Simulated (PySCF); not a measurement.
**J couplings in `C[Se+](C)[B-](F)(F)F`, C$_{2}$H$_{6}$BF$_{3}$Se**

Geometry:
```tsv
atom	x (Å)	y (Å)	z (Å)
C1	-0.271	1.684	0.120
Se2	0.316	0.088	1.043
C3	1.652	-0.502	-0.223
B4	-1.390	-1.252	0.210
F5	-1.026	-2.473	0.641
F6	-1.253	-1.033	-1.120
F7	-2.466	-0.686	0.789
H8	-1.142	2.062	0.671
H9	-0.571	1.409	-0.899
H10	0.527	2.437	0.115
H11	1.184	-0.582	-1.213
H12	1.981	-1.495	0.109
H13	2.502	0.191	-0.231
```

Method: indirect couplings at PBE0/pcJ-1 (dyall-v2z on Se), isolated molecule, finite nuclei, PBE0-D3(BJ)/def2-SVP geometry; PySCF integrals, density fitting.

Non-relativistic values:
| coupling | atoms | J (Hz) |
| --- | --- | --- |
| 1J(77Se,13C) | Se2 – C1/C3 | -63.2 |
| 1J(77Se,11B) | Se2 – B4 | 0.4 |
| 2J(77Se,19F) | Se2 – F5/F6/F7 | 102.5 |
| 2J(77Se,1H) | Se2 – H8/H9/H10/H11/H12/H13 | 11.7 |

What do two-component X2C with spin–orbit coupling give?

Answers


```json
{"coupling": "1J(77Se,13C)", "atoms": "Se2 – C1/C3", "with spin–orbit (Hz)": "-75.5"}
{"coupling": "1J(77Se,11B)", "atoms": "Se2 – B4", "with spin–orbit (Hz)": "-4.2"}
{"coupling": "2J(77Se,19F)", "atoms": "Se2 – F5/F6/F7", "with spin–orbit (Hz)": "102.7"}
{"coupling": "2J(77Se,1H)", "atoms": "Se2 – H8/H9/H10/H11/H12/H13", "with spin–orbit (Hz)": "14.2"}
```

The largest listed coupling, 2J(77Se,19F), ends at 1.00 times its non-relativistic value. Equivalent partners are averaged, as under fast rotation. In the static structure 2J(77Se,19F) spreads over 134.9, 44.3, 128.9 Hz. In the static structure 2J(77Se,1H) spreads over 35.9, 0.0, 6.6, 0.1, 36.2, 6.5 Hz.

Of two timed runs behind this (inputs of 13 atoms), the shorter needed 81 s of wall time and the longer 3.4 min, on one thread of Arm Neoverse V2 or Intel Xeon 6975P-C. The hosts were shared with other jobs.
